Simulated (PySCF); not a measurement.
Al2F4H2, neutral, multiplicity 1. Atoms are numbered in the order given.

```xyz
8

Al     0.0000     0.0000     1.2650
Al     0.0000     0.0000    -1.2650
H      1.1805     0.0000     0.0000
F      0.0000     1.4568     2.0412
F      0.0000    -1.4568     2.0412
H     -1.1805     0.0000     0.0000
F      0.0000     1.4568    -2.0412
F      0.0000    -1.4568    -2.0412
```
Charge 0, spin multiplicity 1.

Coordinates come from a PBE0-D3(BJ)/def2-SVP optimisation. The isomer is the one that the SMILES or the coordinates give; other isomers of the formula were not compared.

These are PBE/def2-TZVP in PySCF values and carry that method's errors.

The molecule is in vacuum.

Computed frontier levels, gap, dipole moment and polarisability:
| Property | Result |
|---|---|
| highest occupied level | -9.09 eV |
| lowest empty level | -2.74 eV |
| orbital gap | 6.35 eV |
| dipole moment | 0.00 D |
| quadrupole, principal values (traceless, Buckingham form, about the centre of nuclear charge) | -8.45, -5.37, 13.82 D·Å |
| mean static polarisability | 45.2 bohr³ (6.69 Å³) |
| polarisability, principal values | 39.8, 42.7, 53.0 bohr³ |
